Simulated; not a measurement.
Isoelectronic series with 9 electrons, all held in the configuration [He] 2s2 2p5, which need not be the ground one along the series. All-electron calculation, Dirac Kohn-Sham, PBEsol, spin-unpolarised, spherical densities, point nucleus; open shells fill j = l - 1/2 first. Program: a radial shooting solver on a logarithmic mesh with Libxc functionals. Total energies (hartree) and mean radii <r> (bohr) (* marks an orbital that is empty in some or all of the ions):

ion,E (hartree),3p1/2*,3s1/2*,2p3/2,2p1/2,2s1/2,1s1/2
W65+,-10499.0944,0.1678,0.1796,0.06968,0.06215,0.07535,0.01832
Re66+,-10817.4983,0.1649,0.1766,0.06865,0.06101,0.07403,0.01801
Os67+,-11141.9632,0.1620,0.1736,0.06765,0.05989,0.07274,0.01771
Ir68+,-11472.5869,0.1593,0.1707,0.06667,0.05880,0.07149,0.01741
Pt69+,-11809.4715,0.1566,0.1679,0.06572,0.05773,0.07026,0.01713
Au70+,-12152.7233,0.1540,0.1651,0.06479,0.05668,0.06906,0.01684
Hg71+,-12502.4537,0.1514,0.1624,0.06389,0.05566,0.06789,0.01657
Tl72+,-12858.7788,0.1489,0.1598,0.06301,0.05466,0.06674,0.01629
Pb73+,-13221.8202,0.1464,0.1572,0.06215,0.05368,0.06561,0.01603
Bi74+,-13591.7048,0.1441,0.1547,0.06131,0.05272,0.06451,0.01577
Po75+,-13968.5658,0.1417,0.1523,0.06050,0.05177,0.06343,0.01551
At76+,-14352.5425,0.1394,0.1499,0.05970,0.05085,0.06237,0.01526
Rn77+,-14743.7812,0.1372,0.1475,0.05892,0.04995,0.06134,0.01501
Fr78+,-15142.4352,0.1350,0.1452,0.05816,0.04906,0.06032,0.01477
Ra79+,-15548.6658,0.1328,0.1430,0.05741,0.04818,0.05932,0.01453
Ac80+,-15962.6422,0.1307,0.1408,0.05669,0.04733,0.05834,0.01430
Th81+,-16384.5427,0.1286,0.1386,0.05598,0.04648,0.05738,0.01407
Pa82+,-16814.5552,0.1266,0.1365,0.05528,0.04566,0.05643,0.01384
U83+,-17252.8774,0.1246,0.1344,0.05460,0.04484,0.05550,0.01362
Np84+,-17699.7184,0.1227,0.1323,0.05394,0.04404,0.05459,0.01340
Pu85+,-18155.2989,0.1207,0.1303,0.05329,0.04325,0.05369,0.01319
Am86+,-18619.8525,0.1188,0.1283,0.05265,0.04247,0.05280,0.01297

Time and hardware: 22 timed runs behind this took 0.07 to 0.08 s of wall time each (median 0.08 s), on one thread (processor not recorded).
